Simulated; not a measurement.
Rg I, configuration [Rn] 5f14 6d9.5 7s1 7p0.5 (fractional occupations, a model configuration). Method: scalar-relativistic Kohn-Sham, r2SCAN, spin-polarised, spherical densities, finite nucleus; open shells are filled with parallel spins first (spin-orbit coupling, left out, can overturn this in heavy ions); meta-GGA in the generalised Kohn-Sham scheme; Fermi nuclear charge, rms radius 6.05 fm (estimated from 0.836 A^(1/3) + 0.57 fm); computed with a radial shooting solver on a logarithmic mesh with Libxc functionals.

Normalised radial functions P(r) = r R(r), r in bohr:

r,6p up,7s down,7p up
0.001702,0.0128,0.0618,0.0029
0.002362,0.0208,0.0666,0.0047
0.003305,0.0339,0.0676,0.0077
0.004588,0.0536,0.0619,0.0122
0.006421,0.0834,0.0458,0.0190
0.008913,0.1235,0.0172,0.0281
0.01247,0.1727,-0.0244,0.0393
0.01731,0.2163,-0.0685,0.0492
0.02423,0.2264,-0.0952,0.0514
0.03363,0.1593,-0.0737,0.0361
0.04707,-0.0160,0.0117,-0.0037
0.06534,-0.2315,0.1113,-0.0527
0.09143,-0.2973,0.1133,-0.0674
0.1269,-0.0297,-0.0421,-0.0062
0.1776,0.3717,-0.1801,0.0847
0.2465,0.2903,-0.0309,0.0642
0.345,-0.3530,0.2340,-0.0826
0.4789,-0.5658,0.1009,-0.1227
0.6702,0.2066,-0.3045,0.0639
0.9303,1.0012,-0.2758,0.2152
1.302,0.9889,0.2555,0.0932
1.807,0.5072,0.6788,-0.2009
2.529,0.1435,0.6813,-0.4437
3.511,0.0222,0.4194,-0.5030
4.912,0.0014,0.1620,-0.4162
6.819,0.0000,0.0378,-0.2651
9.543,0.0000,0.0043,-0.1191
13.25,0.0000,0.0002,-0.0351

6p up: eigenvalue -59.651 eV, 4 radial nodes at r = 0.0459, 0.130, 0.291, 0.626 bohr, <r> = 1.20 bohr, 90 % of the charge inside 1.72 bohr. 7s down (empty): eigenvalue -8.820 eV, 6 radial nodes at r = 0.0103, 0.0454, 0.118, 0.255, 0.520, 1.13 bohr, <r> = 2.51 bohr, 90 % of the charge inside 3.71 bohr. 7p up: eigenvalue -1.599 eV, 5 radial nodes at r = 0.0459, 0.130, 0.289, 0.611, 1.46 bohr, <r> = 4.50 bohr, 90 % of the charge inside 7.12 bohr.

Timing: the calculation behind this took 0.33 s of wall time on one thread (processor not recorded).
